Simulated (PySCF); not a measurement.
Al(F)2(Cl)(NH3) (AlClF2H3N), SMILES N.[F][Al]([F])[Cl] (of its parts, which are bonded in the computed structure), neutral, multiplicity 1.

The structure is a stationary point at PBE-D3(BJ)/def2-SVP.

Computed with PBE-D3(BJ)/def2-SVP (PySCF 2.14.0).

Frequencies are harmonic and unscaled.

Computed normal modes with their intensities:
```tsv
mode	ν (cm⁻¹)	IR (km/mol)	moving atoms (share of kinetic energy)
1	123	1.2	H 86 %, F 8 %
2	124	8.0	N 36 %, H 23 %, Cl 21 %, F 15 %
3	132	6.1	F 44 %, H 33 %, N 20 %
4	181	3.0	F 54 %, Cl 21 %, Al 20 %
5	218	15.6	F 68 %, Cl 20 %, Al 9 %
6	256	73.0	F 43 %, Al 24 %, N 22 %
7	447	11.4	Cl 33 %, N 22 %, Al 18 %, F 18 %, H 9 %
8	495	64.1	Al 50 %, N 24 %, Cl 13 %, H 11 %
9	613	20.0	H 74 %, N 18 %
10	622	55.4	H 64 %, F 17 %, N 15 %
11	785	170.8	F 49 %, Al 43 %
12	900	128.6	Al 53 %, F 45 %
13	1168	211.6	H 81 %, N 18 %
14	1566	24.7	H 95 %
15	1567	22.9	H 95 %
16	3375	18.3	H 98 %
17	3501	61.1	H 92 %, N 8 %
18	3501	64.9	H 92 %, N 8 %
```
